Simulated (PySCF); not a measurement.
Calculation: B3LYP-D3(BJ)/def2-TZVP // BP86-D3(BJ)/def2-SVP run with PySCF 2.14.0. All species are isolated molecules in the gas phase. One relaxed conformer stands for a flexible species; it need not be the lowest. B3LYP has the VWN-RPA correlation part, as in Gaussian. 

Reference species: [Hf(Cl)(OCH3)3] (neutral, multiplicity 1).

```
Quantity                                                       Result
------------------------------------------------------------  -------
mean distance from the central atom to its bonded neighbours  2.048 Å
coordination number                                                 4
charge on the central atom (Mulliken)                          1.44 e
```

Changed species: [Hf(Cl)3(OCH3)] (1 of 4 Cl replaced by OCH3; the reference has 3 of 4 Cl replaced by OCH3).

Predict the effect on the mean distance from the central atom to its bonded neighbours, coordination number and charge on the central atom (Mulliken).

the mean distance from the central atom to its bonded neighbours rises by 0.195 Å, to 2.243 Å; the coordination number hardly moves; the charge on the central atom (Mulliken) decreases by 0.13 e, to 1.31 e.
